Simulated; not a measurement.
The numbers below are computed, except where a source is named.
Question: Neutral curium, configuration [Rn] 5f7 6d1 7s2 (the NIST ground configuration). Code: a radial shooting solver on a logarithmic mesh with Libxc functionals. Model: scalar-relativistic Kohn-Sham, PBE, spin-unpolarised, spherical densities, finite nucleus; Fermi nuclear charge, rms radius 5.8153 fm. Some entries of the table are withheld. Estimate them.

| orbital | occ. | eigenvalue (hartree) | <1/r> (bohr^-1) |
|---|---|---|---|
| 1s | 2 | (1) | 132.6 |
| 2s | 2 | -899.2497 | 31.29 |
| 2p | 6 | -735.9433 | 25.51 |
| 3s | 2 | -230.2792 | 11.49 |
| 3p | 6 | -185.3849 | 9.880 |
| 3d | 10 | -148.8475 | 9.118 |
| 4s | 2 | -60.23454 | 5.029 |
| 4p | 6 | -45.58773 | 4.376 |
| 4d | 10 | -31.69127 | 3.952 |
| 4f | 14 | -17.28747 | 3.613 |
| 5s | 2 | -13.72461 | 2.302 |
| 5p | 6 | (2) | 1.974 |
| 5d | 10 | -4.44979 | (3) |
| 6s | 2 | -2.05387 | 0.9841 |
| 6p | 6 | (4) | 0.7690 |
| 5f | 7 | (5) | 1.091 |
| 7s | 2 | -0.16598 | 0.3262 |
| 6d | 1 | -0.07410 | 0.4118 |

Answer: 
(1) 1s eigenvalue (hartree): -4729.729
(2) 5p eigenvalue (hartree): -9.09721
(3) 5d <1/r> (bohr^-1): 1.651
(4) 6p eigenvalue (hartree): -0.95436
(5) 5f eigenvalue (hartree): -0.25076

Cost: the calculation behind this took 0.25 s (wall time) on one thread (processor not recorded).
